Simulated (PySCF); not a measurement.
Input of a run (PBE0-D3(BJ)/def2-SVP geometry optimisation, gas phase (PySCF 2.14.0)), started from a GFN2-xTB structure with every atom displaced at random (by about 0.01 Å):
```
{"job": {"xc": "PBE0", "basis": "def2-SVP", "d3": "d3bj", "grid": 1, "shake": 0.01, "kind": "geom"}, "charge": 0, "multiplicity": 1}
Si    -2.379220     0.051520    -0.697970
Si    -0.347590     0.857670     0.032980
C      0.758980    -0.353760     1.015340
Si     2.292790    -0.457990    -0.186560
Se     1.261750     0.935210    -1.710440
H     -2.692880     0.419390    -2.096030
H     -2.480290    -1.381370    -0.555950
H     -3.422590     0.669450     0.141630
H     -0.266620     2.192940     0.685300
H      1.057770     0.025330     2.014110
H      0.301510    -1.322420     1.198920
H      2.456040    -1.784380    -0.753110
H      3.466170     0.131520     0.317700
```

Output (energies in Eh, forces in Eh/bohr):
```
step   0  E = -3311.70801684  max force = 0.061004
step   1  E = -3311.72039085  max force = 0.007643
step   2  E = -3311.72102562  max force = 0.002693
step   3  E = -3311.72119817  max force = 0.001072
step   4  E = -3311.72130333  max force = 0.001669
step   5  E = -3311.72148370  max force = 0.002577
step   6  E = -3311.72160496  max force = 0.002128
step   7  E = -3311.72171278  max force = 0.002358
step   8  E = -3311.72186448  max force = 0.001439
step   9  E = -3311.72207526  max force = 0.002055
step  10  E = -3311.72213727  max force = 0.001471
step  11  E = -3311.72218127  max force = 0.000987
step  12  E = -3311.72219039  max force = 0.000756
step  13  E = -3311.72221836  max force = 0.000636
step  14  E = -3311.72224286  max force = 0.000471
step  15  E = -3311.72225426  max force = 0.000328
optimisation converged
```

Task: Summarise the run.

Result: The energy falls by 8.9 kcal/mol over 16 energy and gradient evaluations, the largest force component goes from 0.0610 to 3.3e-04 Eh/bohr, and the atoms move by 0.407 Å rms after alignment. The bond that changes most is Si4–H13 (SiH2 silicon to Si–H hydrogen), which lengthens by 0.087 Å. Bonds longer at the end by more than 0.005 Å: 8 of 13; shorter: 5. Among the angles that change most is Si1–Si2–H9, from 120.1° to 111.7°. Among the dihedrals that turn most is H7–Si1–Si2–C3, from -12° to -48°. The energy never rose by more than 1e-6 Eh on the way. The first step brought 87 % of the lowering.

Task: What are the final bond lengths?

Result: Si1–Si2 2.341 Å, Si2–C3 1.900 Å, C3–Si4 1.893 Å, Si4–Se5 2.301 Å, Si2–Se5 2.311 Å, Si1–H6 1.495 Å, Si1–H7 1.496 Å, Si1–H8 1.497 Å, Si2–H9 1.496 Å, C3–H10 1.101 Å, C3–H11 1.100 Å, Si4–H12 1.493 Å, Si4–H13 1.494 Å. Numbering counts from 1 in the input's order; the species is `[SiH3][Si@H]1C[SiH2][Se]1`.

The run used 140 basis functions and 100 SCF cycles in all. On an Arm Neoverse V1 with one thread, no GPU, shared host with 32 logical CPUs at a one-minute load of 28, this took 2.9 min and 0.56 GiB of memory at its peak.

Whether it is a minimum is left open (no frequencies).
